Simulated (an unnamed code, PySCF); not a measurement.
Gas-phase reaction in SMILES: C[Si](C)N -> CN(C)[SiH2]
Structures are relaxed separately at B3LYP-D3(BJ)/def2-TZVP in the unnamed code, one conformer each, not searched for the lowest. Frequencies are from the unnamed code or PySCF.

Quantity: isomerisation energy (enthalpy at 298 K, with B3LYP-D3(BJ) rigid-rotor harmonic-oscillator terms), in kJ/mol. Valence correlation only, unless marked. UHF or UKS for open shells. Spin-orbit coupling is left out. Non-relativistic. CBS(X,Y): correlation extrapolated as X^-3; Hartree-Fock from the larger set. [CCSD(T)-MP2]/basis is that difference in the basis named.

```
level             program  isomerisation energy (kJ/mol)
----------------  -------  -----------------------------
HF/6-31G          unnamed                          147.4
SVWN5/def2-TZVPD  unnamed                          122.7
```

Problem. Estimate the value at RI-MP2/CBS(cc-pV(T+d)Z,cc-pV(Q+d)Z)+[CCSD(T)-MP2]/cc-pV(T+d)Z as computed with the unnamed code.

Solution. 139.2 kJ/mol
